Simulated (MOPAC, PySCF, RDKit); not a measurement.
Positional isomers: benzothiophene fluoro+silyl. Isolated molecules, 0 K electronic values unless said otherwise. Strings in code marks are SMILES.

Quantity: electronic energy of isomers of C8H7FSSi relative to `Fc1c([SiH3])ccc2sccc12`, in kcal/mol. Semi-empirical values (MOPAC) are differences of heats of formation. Force-field values (RDKit) are differences of steric energies, which aren't made for comparing isomers with other bonds.

Level 1: PBE/6-31G* // PBE-D3(BJ)/def2-SVP (PySCF)
Level 2: frozen-core MP2/6-31G* // PBE-D3(BJ)/def2-SVP (PySCF)
Level 3: MMFF94, relaxed from the DFT geometry (RDKit)
Level 4: PM3 // PBE-D3(BJ)/def2-SVP (MOPAC)

```csv
species,level 2,level 3,level 4
`Fc1cc2sccc2cc1[SiH3]`,0.25,-9.31,-0.54
`Fc1c([SiH3])ccc2ccsc12`,0.25,1.24,2.76
`Fc1cc2c([SiH3])cccc2s1`,8.22,3.61,6.98
`Fc1ccc([SiH3])c2ccsc12`,2.03,11.4,1.52
`Fc1cc2cccc([SiH3])c2s1`,8.00,1.67,6.42
`Fc1cc([SiH3])c2ccsc2c1`,2.27,-1.66,-1.72
`Fc1cc2cc([SiH3])ccc2s1`,8.87,6.18,6.35
`Fc1cc([SiH3])c2sccc2c1`,1.88,-2.05,-2.21
`Fc1cc([SiH3])cc2ccsc12`,2.83,12.0,0.97
`Fc1cc([SiH3])cc2sccc12`,2.39,10.5,-1.85
`Fc1cc2ccc([SiH3])cc2s1`,8.69,6.07,6.35
`Fc1c([SiH3])sc2ccccc12`,1.47,-5.71,-2.27
```

Task: What does level 1 give for each, and how far do the other levels lie from it on average?

Result: 
- `Fc1cc2sccc2cc1[SiH3]`: 0.29
- `Fc1c([SiH3])ccc2ccsc12`: 0.30
- `Fc1cc2c([SiH3])cccc2s1`: 7.86
- `Fc1ccc([SiH3])c2ccsc12`: 2.24
- `Fc1cc2cccc([SiH3])c2s1`: 7.79
- `Fc1cc([SiH3])c2ccsc2c1`: 2.62
- `Fc1cc2cc([SiH3])ccc2s1`: 8.17
- `Fc1cc([SiH3])c2sccc2c1`: 2.49
- `Fc1cc([SiH3])cc2ccsc12`: 2.82
- `Fc1cc([SiH3])cc2sccc12`: 2.30
- `Fc1cc2ccc([SiH3])cc2s1`: 7.91
- `Fc1c([SiH3])sc2ccccc12`: 1.59
Mean absolute difference from level 1, which has limits of its own, over these rows (drawn at random from the members that have all these levels): level 2 0.29 kcal/mol, level 3 5.61 kcal/mol, level 4 2.38 kcal/mol.
